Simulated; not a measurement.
Reaction (redistribution): `FB1BC1` + `[OH][SnH2][F]` → `OB1BC1` + `[F][SnH2][F]`

Calculated with an electronic-structure code (gas phase, PBE0-D4/def2-TZVP geometries, no zero-point term in ΔE). CBS: MP2 limit from def2 TZ/QZ plus the TZ coupled-cluster correction, frozen cores. DFT in def2-TZVPP. HSE06 is defined as in plane-wave codes. Elements past krypton have def2 core potentials. For Sn outer-core shells are correlated without core-valence functions, which leaves a few kJ/mol of doubt a bond. One conformer a species, not always the lowest.

```csv
level,ΔE (kJ/mol),difference from CCSD(T)/CBS
PBE-D4,-26.8,-3.3
BLYP-D4,-27.3,-3.8
PBE0-D4,-28.1,-4.6
HSE06-D4,-27.9,-4.4
B2PLYP,-25.6,-2.1
PBE,-26.8,-3.3
r2SCANh,-26.8,-3.3
r2SCAN0,-27.2,-3.7
HSE06,-27.9,-4.4
BHLYP,-30.6,-7.1
CAM-B3LYP,-29.8,-6.3
SCS-MP2/def2-TZVPP,-22.2,1.3
CCSD/def2-TZVPP,-24.2,-0.7
MP2/def2-QZVPP,-20.9,2.6
SCS-MP2/def2-QZVPP,-23.6,-0.1
HF/CBS(def2),-35.7,-12.2
CCSD(T)/CBS,-23.5,0
```

Largest T1 diagnostic among the species: 0.014.

In def2-TZVPP, CCSD(T) changes the Hartree–Fock value by +11.7 kJ/mol (the triples alone add +2.0 kJ/mol) and MP2 changes it by +14.3 kJ/mol. From BLYP to BHLYP (50 % exact exchange), in def2-TZVPP and without D4, ΔE moves by −3.3 kJ/mol.

CCSD(T)/CBS has its own doubt, a few kJ/mol and more with outer-core shells, so smaller differences from it don't rank the levels.

Wall-clock times of runs on species here (5 to 8 atoms): HSE06-D4/def2-TZVPP single point, 1.1 s; PBE0-D4/def2-TZVP vibrational analysis (4 runs), 9.5 to 60 s each. They ran on 2 threads of various AMD EPYC and Arm Neoverse processors (where recorded). Some hosts were shared, so the times are rough. The program was a development build.
